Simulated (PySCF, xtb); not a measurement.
Ga2(mu-NH2)2(Me)4 (C4H16Ga2N2), SMILES [CH3][Ga]([NH2])[CH3].[CH3][Ga]([NH2])[CH3] (of the two monomers; the molecule is their bridged dimer), neutral, multiplicity 1. One conformer was computed; it need not be the lowest.

Harmonic wavenumbers (cm⁻¹) from GFN2-xTB (xtb) at its own minimum, in rising order: 44, 77, 99, 107, 108, 108, 111, 112, 114, 118, 131, 160, 165, 170, 309, 347, 360, 383, 420, 420, 477, 483, 535, 546, 587, 596, 616, 633, 633, 653, 654, 667, 684, 688, 786, 802, 1285, 1290, 1290, 1295, 1447, 1451, 1453, 1454, 1462, 1464, 1465, 1466, 1480, 1480, 2925, 2925, 2928, 2931, 2935, 2936, 2937, 2939, 2941, 2941, 2943, 2945, 3308, 3310, 3311, 3317.

**Question.** What does PBE0-D3(BJ)/def2-SVP run with PySCF 2.14.0 give at its own minimum? (The exact figures need the calculation; the answer reports its results.)

**Answer.** 26, 89, 100, 100, 102, 102, 107, 117, 138, 142, 145, 183, 202, 217, 406, 457, 465, 536, 539, 549, 555, 574, 586, 602, 642, 643, 696, 703, 723, 738, 745, 756, 809, 823, 827, 829, 1216, 1218, 1219, 1221, 1428, 1431, 1431, 1434, 1435, 1436, 1437, 1439, 1545, 1556, 3046, 3046, 3047, 3047, 3146, 3146, 3147, 3147, 3151, 3151, 3152, 3152, 3546, 3546, 3630, 3631. Paired by order, the mean absolute difference is 91 cm⁻¹ and the zero-point energies are 117.4 and 124.6 kcal/mol.
